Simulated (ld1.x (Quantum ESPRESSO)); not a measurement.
## Logarithmic derivatives: Cu, PAW

copper, PAW, made with ld1.x (Quantum ESPRESSO) 7.5 (LDA (PZ), scalar-relativistic). Core [Ne], reference 3s2 3p6 3d10 4s1 4p0. Waves: 3s (bound): rcut 1.10, rcutus 1.20 bohr; 4s (bound): rcut 1.10, rcutus 1.20 bohr; 3p (bound): rcut 1.40, rcutus 1.60 bohr; 4p (bound, empty): rcut 1.40, rcutus 1.60 bohr; 3d (bound): rcut 0.65, rcutus 0.85 bohr; 3d channel at 1.35 Ry: rcut 0.65, rcutus 0.85 bohr. Local part: all-electron potential smoothed inside 1.35 bohr (lloc = -2). Core correction: Bessel-smoothed model core, default radius (core density twice the valence density). Augmentation charge: BESSEL, radius 0.50 bohr.

The phase is arctan(r·u′/u) with u = r·R(r), unwrapped; energies in Ry, scanned from -10 to 5 Ry. A pole is an energy at which the radial function vanishes at the test radius. The pseudo phase is shifted by a multiple of π to meet the all-electron one at the reference energy, and phase errors are pseudo minus all-electron; the curves can meet again beyond the range given. Levels narrower than the energy grid can be missing from the lists of poles.

| channel | radius (bohr) | reference energy (Ry) | poles, all-electron | poles, pseudo | unbroken range about the reference energy with phases within 0.05 rad | phase error 1 Ry above the reference energy (rad) |
| --- | --- | --- | --- | --- | --- | --- |
| s | 1.76 | -0.36 | -8.30 | -8.30 | the whole range | -0.000 |
| p | 1.76 | -0.06 | -5.13 | -5.13 | the whole range | -0.000 |
| d | 1.76 | -0.39 | 0.15 | 0.15 | the whole range | +0.000 |

Phases in the p channel:

```
E (Ry)  all-electron  pseudo
-10.00         1.378   1.377
 -9.76         1.375   1.374
 -9.52         1.371   1.371
 -9.28         1.368   1.368
 -9.04         1.364   1.364
 -8.80         1.360   1.360
 -8.56         1.356   1.356
 -8.32         1.351   1.351
 -8.08         1.346   1.346
 -7.84         1.341   1.340
 -7.60         1.334   1.334
 -7.36         1.327   1.327
 -7.12         1.318   1.318
 -6.88         1.307   1.307
 -6.64         1.293   1.293
 -6.40         1.274   1.274
 -6.16         1.245   1.244
 -5.92         1.191   1.190
 -5.68         1.046   1.045
 -5.44        -0.122  -0.124
 -5.20        -1.499  -1.499
 -4.96        -1.660  -1.660
 -4.72        -1.718  -1.718
 -4.48        -1.751  -1.751
 -4.24        -1.773  -1.773
 -4.00        -1.790  -1.790
 -3.76        -1.805  -1.805
 -3.52        -1.819  -1.819
 -3.28        -1.832  -1.832
 -3.04        -1.845  -1.845
 -2.80        -1.858  -1.858
 -2.56        -1.871  -1.872
 -2.32        -1.886  -1.886
 -2.08        -1.901  -1.901
 -1.84        -1.918  -1.918
 -1.60        -1.936  -1.936
 -1.36        -1.956  -1.956
 -1.12        -1.979  -1.979
 -0.88        -2.004  -2.004
 -0.64        -2.034  -2.034
 -0.40        -2.067  -2.067
 -0.16        -2.107  -2.107
  0.08        -2.154  -2.154
  0.32        -2.211  -2.211
  0.56        -2.281  -2.281
  0.80        -2.367  -2.367
  1.04        -2.475  -2.476
  1.28        -2.612  -2.612
  1.52        -2.782  -2.783
  1.76        -2.987  -2.988
  2.00        -3.217  -3.219
  2.24        -3.451  -3.453
  2.48        -3.666  -3.668
  2.72        -3.848  -3.851
  2.96        -3.995  -3.998
  3.20        -4.113  -4.115
  3.44        -4.206  -4.208
  3.68        -4.281  -4.283
  3.92        -4.342  -4.343
  4.16        -4.392  -4.394
  4.40        -4.434  -4.436
  4.64        -4.470  -4.471
  4.88        -4.501  -4.502
```

Timing: the run behind this took 2 s on one thread (processor not recorded).
